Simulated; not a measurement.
`FC(F)[SiH3]` + `OC(F)(F)F` → `FC(F)(F)O[SiH3]` + `FCF` at 500 K and 1 bar (ligand exchange at the Si–C bond).

Gas-phase electronic energies from the program, PBE0-D4/def2-TZVP geometries. CCSD(T)/CBS is the MP2 limit (def2-TZVPP, def2-QZVPP) plus CCSD(T) − MP2 in def2-TZVPP, frozen cores. This one scheme is used for every species. Each species was taken in one conformer, which may not be the lowest.

```tsv
species	CCSD(T)/CBS energy (Eh)	H − E (kJ/mol)	S (J/(mol·K))
`FC(F)[SiH3]`	-529.09339	159.4	357.7
`OC(F)(F)F`	-413.21409	107.2	331.6
`FC(F)(F)O[SiH3]`	-703.52608	161.7	412.8
`FCF`	-238.82660	107.3	272.2
```

H − E and S are ideal-gas, rigid-rotor, harmonic terms from PBE0-D4/def2-TZVP, for one conformer and one mirror image of each species. 1 Eh = 2625.50 kJ/mol, R = 8.31446 J/(mol·K).

Question: By hand: ΔE, ΔH, ΔS and ΔG.

Answer: ΔE = (-703.52608) + (-238.82660) − (-529.09339) − (-413.21409) = -0.04520 Eh = -118.7 kJ/mol. Δ(H − E) = 161.7 + 107.3 − 159.4 − 107.2 = 2.4, so ΔH = -116.3 kJ/mol. ΔS = 412.8 + 272.2 − 357.7 − 331.6 = -4.3 J/(mol·K). ΔG = -116.3 − 500 × (-4.3)/1000 = -114.1 kJ/mol.

Question: By hand: the equilibrium constant, and the temperature at which ΔG would vanish if ΔH and ΔS stayed fixed.

Answer: log₁₀ K = −ΔG/(RT ln 10) = 11.9. ΔG = 0 at ΔH/ΔS = 27047 K, far beyond where these terms or the molecules hold.

The number of gas molecules stays the same, so ΔS is small and ΔH decides. A doubt of 5 kJ/mol in ΔE shifts log₁₀ K by 0.5 here. Other conformers and mirror images would add mixing entropy, several J/(mol·K) or more a flexible species. Modes under 60 cm⁻¹, often nearly free rotors, make the harmonic entropy too high. These are equilibria of isolated gas molecules and say nothing of rates. Largest T1 diagnostic: 0.012 (customary marks: 0.02 for closed shells, 0.045 for open ones).

Wall times of runs on species here (5 to 9 atoms): PBE0-D4/def2-TZVPP single point (4 runs), 0.45 to 3.1 s each on 2 to 4 threads; PBE0-D4/def2-TZVP relaxation (4 runs), 2.4 to 48 s each on 2 to 4 threads; CCSD(T)/def2-QZVPP single point, 17 s on 2 threads; PBE0-D4/def2-TZVP vibrational analysis (4 runs), 7 s to 2.3 min each on 2 to 4 threads. They ran on AMD EPYC 7B13 or Arm Neoverse V1 (where recorded). Some hosts were shared with other jobs. The program was a development build.
